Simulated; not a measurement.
Isomers of C₂H₃BFN, relaxed with PBE0-D4/def2-TZVP; electronic energies, one conformer each and not always the lowest. Functionals use def2-TZVPP; CBS adds triple-zeta CCSD(T) − MP2 to the MP2 limit of def2-TZVPP and def2-QZVPP.

(1) Order them by energy at frozen-core CCSD(T)/CBS, lowest first. (Estimate.)
A. `F/C=C1/BN1`
B. `FB1CC=N1`
C. `FB1C=NC1`

(2) How do ωB97M-V, HF/CBS(def2), MP2/CBS(def2), r2SCAN-D4 place them (kcal/mol, against `FB1CC=N1`)? (Estimate.)

Answers

(1) B (0.0 kcal/mol), C (19.7 kcal/mol), A (61.5 kcal/mol).

(2) The calculation gave: 
```tsv
isomer	ωB97M-V	HF/CBS(def2)	MP2/CBS(def2)	r2SCAN-D4
`FB1C=NC1`	21.2	24.2	20.7	20.5
`F/C=C1/BN1`	60.4	66.9	62.4	57.2
```

Wall times of runs on species here: PBE0-D4/def2-TZVP vibrational analysis (3 runs), 89 s to 1.9 min each. They ran on 2 threads of various Arm Neoverse and Intel Xeon processors. Shared hosts; development build.
